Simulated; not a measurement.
Species: the caesium ion Cs+. Configuration: [Kr] 4d10 5s2 5p4 6s2 (not the ground configuration). All-electron calculation, Dirac Kohn-Sham, AM05, spin-unpolarised, spherical densities, point nucleus; open shells fill j = l - 1/2 first. Program: a radial shooting solver on a logarithmic mesh with Libxc functionals.

Normalised radial functions P(r) = r R(r) (large component), r in bohr:

| r | 4p3/2 | 5p1/2 | 5p3/2 |
|---|---|---|---|
| 0.003087 | 0.0085 | 0.0065 | 0.0032 |
| 0.004184 | 0.0149 | 0.0100 | 0.0056 |
| 0.00567 | 0.0259 | 0.0155 | 0.0097 |
| 0.007684 | 0.0445 | 0.0243 | 0.0167 |
| 0.01041 | 0.0748 | 0.0379 | 0.0280 |
| 0.01411 | 0.1223 | 0.0581 | 0.0458 |
| 0.01913 | 0.1924 | 0.0866 | 0.0720 |
| 0.02592 | 0.2869 | 0.1232 | 0.1073 |
| 0.03513 | 0.3964 | 0.1627 | 0.1481 |
| 0.04762 | 0.4885 | 0.1911 | 0.1822 |
| 0.06453 | 0.4990 | 0.1829 | 0.1852 |
| 0.08746 | 0.3440 | 0.1081 | 0.1256 |
| 0.1176 | -0.0079 | -0.0373 | -0.0076 |
| 0.1594 | -0.4776 | -0.2108 | -0.1824 |
| 0.216 | -0.7580 | -0.2833 | -0.2780 |
| 0.2927 | -0.5041 | -0.1318 | -0.1621 |
| 0.3967 | 0.2936 | 0.1999 | 0.1523 |
| 0.5376 | 1.1097 | 0.4302 | 0.4101 |
| 0.7286 | 1.3231 | 0.2649 | 0.3028 |
| 0.9875 | 0.9118 | -0.2476 | -0.1723 |
| 1.338 | 0.3835 | -0.7233 | -0.6654 |
| 1.814 | 0.0939 | -0.8314 | -0.8250 |
| 2.458 | 0.0118 | -0.5805 | -0.6112 |
| 3.332 | 0.0006 | -0.2575 | -0.2889 |
| 4.515 | 0.0000 | -0.0700 | -0.0847 |
| 6.119 | 0.0000 | -0.0099 | -0.0132 |
| 8.293 | 0.0000 | -0.0006 | -0.0009 |
| 11.24 | 0.0000 | 0.0000 | 0.0000 |

4p3/2: eigenvalue -171.34 eV, 2 radial nodes at r = 0.117, 0.360 bohr, <r> = 0.748 bohr, 90 % of the charge inside 1.09 bohr. 5p1/2: eigenvalue -27.165 eV, 3 radial nodes at r = 0.110, 0.333, 0.864 bohr, <r> = 1.90 bohr, 90 % of the charge inside 2.77 bohr. 5p3/2: eigenvalue -25.226 eV, 3 radial nodes at r = 0.116, 0.347, 0.897 bohr, <r> = 1.98 bohr, 90 % of the charge inside 2.88 bohr.

The run behind this took 0.21 s of wall time on one thread (processor not recorded).
